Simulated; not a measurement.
What each rung costs, and what it gives

Saddle point of C₂H₇BClN, singlet (C₂H₇BClN ([CH3][NH][B]([CH3])[Cl]) → CH₃BClN ([CH3][N][B][Cl]) + CH₄; bonds formed: C2–H5; bonds broken: B1–C2, N3–H5), PBE0-D4/def2-TZVP structure:

B1  (0.647, -0.122, -0.077)
C2  (0.894, 1.662, -0.389)
N3  (-0.634, -0.366, 0.150)
C4  (-1.359, -1.564, 0.442)
H5  (-0.163, 1.022, -0.132)
Cl6  (2.201, -0.958, -0.178)
H7  (1.612, 1.886, 0.396)
H8  (0.175, 2.495, -0.412)
H9  (1.350, 1.611, -1.374)
H10  (-0.720, -2.455, 0.470)
H11  (-2.140, -1.731, -0.307)
H12  (-1.863, -1.479, 1.410)
(Å)

Barriers are electronic and count from the start structure reached by relaxing down the imaginary mode.

Basis: as named in each row; cores frozen in the correlated methods. B3LYP uses VWN-RPA correlation. Extrapolation: Hartree–Fock as exp(−7.88 √X), correlation as X^−2.97.

Times are rough, for one single point on 8 threads of a shared host (Intel Xeon Platinum 8488C).

The estimate by CCSD(T) at an estimated basis limit (MP2 extrapolated from triple and quadruple zeta, plus CCSD(T) − MP2 in triple zeta) is 351.1 kJ/mol.

| method | basis | time (s) | barrier (kJ/mol) | method less estimate |
| --- | --- | --- | --- | --- |
| HF | STO-3G | under 1 | 600.1 | 249.0 |
| PBE-D4 | STO-3G | under 1 | 432.6 | 81.5 |
| SPW92 | def2-SVP | under 1 | 304.1 | -47.0 |
| B3LYP-D4 | 6-31G | under 1 | 380.8 | 29.7 |
| PBE-D4 | def2-SVP | under 1 | 313.2 | -37.9 |
| PBE0-D4 | def2-SVP | under 1 | 340.1 | -11.0 |
| SPW92 | def2-TZVPP | under 1 | 305.1 | -46.0 |
| PBE-D4 | def2-TZVPP | under 1 | 313.5 | -37.6 |
| BLYP-D4 | def2-TZVPP | under 1 | 326.0 | -25.1 |
| B3LYP-D4 | def2-TZVPP | 1 | 345.5 | -5.6 |
| BHLYP-D4 | def2-TZVPP | 1 | 375.0 | 23.9 |
| wB97M-V | def2-SVP | 1 | 350.1 | -1.0 |
| PBE0-D4 | def2-TZVPP | 1 | 338.7 | -12.4 |
| CAM-B3LYP-D4 | def2-TZVPP | 1 | 356.0 | 4.9 |
| r2SCAN-D4 | def2-TZVPP | 1 | 332.3 | -18.8 |
| r2SCAN0-D4 | def2-TZVPP | 2 | 349.1 | -2.0 |
| CCSD(T) | def2-SVP | 2 | 356.8 | 5.7 |
| RPA on PBE | def2-TZVPP | 2 | 348.8 | -2.3 |
| B2PLYP | def2-TZVPP | 2 | 346.6 | -4.5 |
| PBE-QIDH | def2-TZVPP | 2 | 351.3 | 0.2 |
| wB97X-V | def2-TZVPP | 2 | 356.5 | 5.4 |
| wB97M-V | def2-TZVPP | 2 | 349.6 | -1.5 |
| B97M-V | def2-TZVPP | 3 | 347.5 | -3.6 |
| MP2 | def2-QZVPP | 9 | 340.8 | -10.3 |
| CCSD(T) | def2-TZVPP | 45 | 351.7 | 0.6 |

All methods are single points on the PBE0-D4 structures.

T1 diagnostic: at most 0.013.

Labels in which every atom is bracketed show which atoms are joined, not bond orders.
